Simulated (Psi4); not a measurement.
F₄Ti, charge -2, singlet, geometry from GFN2-xTB of the parent state (such geometries of metal compounds can be far from the true shape) (the multiplicity is a formal guess) (a gas-phase anion, which may not be bound at this level).

Here is a job for Psi4.
```
memory 2 GB

molecule {
-2 1
  Ti   -0.00000000   -0.00000000   -0.00000000
  F     1.24118707    0.52094629   -1.19108730
  F     1.05052930   -0.83865025    1.19317781
  F    -1.25479205   -0.63428937   -1.11972909
  F    -1.03692432    0.95199333    1.11763858
}

set basis 3-21g

energy('pbe0')
print_variables()
```

Question: What nuclear repulsion energy does Psi4 with PBE0/3-21G give?

Answer: 321.6936 Eh

Question: Give the number of basis functions at the level PBE0/3-21G.

Answer: 65

Question: Give the total energy at the level PBE0/3-21G.

Answer: -1242.1311 Eh

A gas-phase anion may not be bound at this level; its values then depend on the basis.
